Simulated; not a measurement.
Results of a calculation; reference values are marked as such.
Correlation energies from several functionals, in hartree. Species: O+ [He] 2s2 2p3; Tl2+ [Xe] 4f14 5d10 6s1; Cd+ [Kr] 4d10 5s1. Code: a radial shooting solver on a logarithmic mesh with Libxc functionals. Model: non-relativistic Kohn-Sham, r2SCAN, spin-polarised, spherical densities, point nucleus; meta-GGA in the generalised Kohn-Sham scheme. Every spin shell is full or empty, so the densities are truly spherical. Functionals are evaluated on that one density, not self-consistently.

functional        O+     Tl2+      Cd+
PW92        -0.45932  -8.3468  -4.5078
VWN5        -0.46197  -8.3810  -4.5278
Chachiyo    -0.44424  -8.2566  -4.4476
LYP         -0.20688  -4.3361  -2.3922
OP (B88)    -0.20909  -4.2585  -2.3254
TPSS        -0.19352  -4.9148  -2.5124
revTPSS     -0.20125  -4.9537  -2.5420
r2SCAN      -0.19026  -4.9508  -2.5173

Time and hardware: 3 timed runs behind this took 0.07 to 0.22 s of wall time each, on one thread (processor not recorded).
